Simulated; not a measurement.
Isoelectronic series with 65 electrons, all held in the configuration [Kr] 4d10 4f14 5s2 5p3, which need not be the ground one along the series. Method: Dirac Kohn-Sham, BLYP, spin-unpolarised, spherical densities, finite nucleus; open shells are shared between the two j in proportion to 2j + 1; Fermi nuclear charge, rms radius of each element as measured or else 0.836 A^(1/3) + 0.57 fm; computed with a radial shooting solver on a logarithmic mesh with Libxc functionals. Total energies (hartree) and mean radii <r> (bohr):

ion	E (hartree)	5p3/2	5p1/2
Pa26+	-27011.3542	0.7068	0.6527
Np28+	-28530.8175	0.6770	0.6230
Am30+	-30105.7273	0.6497	0.5957
Bk32+	-31740.3153	0.6245	0.5704
Es34+	-33434.5803	0.6013	0.5469
Md36+	-35191.6629	0.5797	0.5249
Lr38+	-37014.1668	0.5597	0.5044
Db40+	-38905.8432	0.5410	0.4850
Bh42+	-40869.6641	0.5234	0.4668
Mt44+	-42908.6789	0.5070	0.4495
Rg46+	-45027.9662	0.4915	0.4332
Mc50+	-49526.6828	0.4632	0.4027
Ts52+	-51917.3788	0.4502	0.3884

Time and hardware: 13 timed runs behind this needed 0.11 to 0.12 s of wall time each (median 0.12 s), on one thread (processor not recorded).
